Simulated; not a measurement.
# Isomers

Structures of CH4BClSi, singlet, relaxed at PBE0-D4/def2-TZVP (vibrations not checked; lower isomers may exist, and structures with a doubtful reference or unclear bonds are left out). Program: an electronic-structure code. Basis: def2-TZVPP. Cores are frozen in the correlated methods. B3LYP uses VWN-RPA correlation.

Rank them by CCSD(T) energy, lowest first, and give each one's height above the lowest. Links in brackets join atoms within 1.22 times the sum of their covalent radii (1.1 for two metals). (An estimate is asked for; the value comes from the calculation.)
A.
CH₄BClSi ([BH][CH][SiH2][Cl])
```
8
angstrom
B -0.5188 1.5147 -0.3178
C 0.2792 0.7903 0.5334
Si 0.2629 -0.9879 0.1114
Cl -0.9894 -1.2050 -1.5304
H -1.2088 2.1050 -1.0618
H 0.8732 1.1435 1.3682
H 1.5908 -1.5136 -0.2906
H -0.2892 -1.8471 1.1876
```
B.
CH₄BClSi ([ClH][B]1[CH][SiH2]1)
```
8
angstrom
Cl -2.4572 1.6543 -0.4501
B -0.9302 0.4328 -0.1878
C 0.2524 0.5633 0.5366
Si 0.1495 -1.0867 -0.3197
H -3.1808 0.9116 -1.2145
H 0.9180 1.1192 1.1778
H 1.0272 -1.4102 -1.4820
H -0.0543 -2.3467 0.4527
```
C.
CH₄BClSi ([Cl][B]1[CH2][SiH2]1)
```
8
angstrom
Cl -2.4049 1.2451 -0.6270
B -1.0403 0.3909 -0.0049
C 0.3761 0.7685 0.3676
Si 0.1866 -1.0722 -0.2719
H 0.8888 1.6574 0.0070
H 0.7036 0.4950 1.3754
H 0.6140 -1.4961 -1.6282
H 0.6762 -1.9886 0.7820
```
D.
CH₄BClSi ([CH3][B][SiH][Cl])
```
8
angstrom
C -0.0217 1.4664 -0.3254
B 0.1898 -0.0054 -0.0255
Si -0.1976 -1.7062 0.6749
Cl -0.5337 -3.0979 -0.8265
H -1.0090 1.6376 -0.7702
H -0.0268 2.0012 0.6354
H 0.7465 1.9115 -0.9619
H 0.8524 -2.2072 1.5992
```

By the calculation: A (0.0 kJ/mol), C (55.1 kJ/mol), D (112.4 kJ/mol), B (326.8 kJ/mol). Heights count from the lowest.

Do PBE-D4, r2SCAN-D4, PBE0-D4, B3LYP-D4, wB97M-V, HF, MP2 give the same order? (A judgement: the text doesn't fix the answer.)

By the calculation: All do.

No T1 diagnostic of these runs exceeds 0.017. The restricted Hartree–Fock reference is unstable towards an unrestricted one at one or more of these structures. A large double-excitation amplitude points to some diradical character; no triplet was computed.

For scale, one of the runs: CCSD(T)/def2-TZVPP, 202 basis functions, launched by `dft run in.yaml --threads 2 --pin off --events-out ev --progress --plain --max-ram 4352MiB`. The run took 65 s on 2 CPU threads of an Arm Neoverse V1 (shared host), with 2.4 GiB of host memory at its peak.
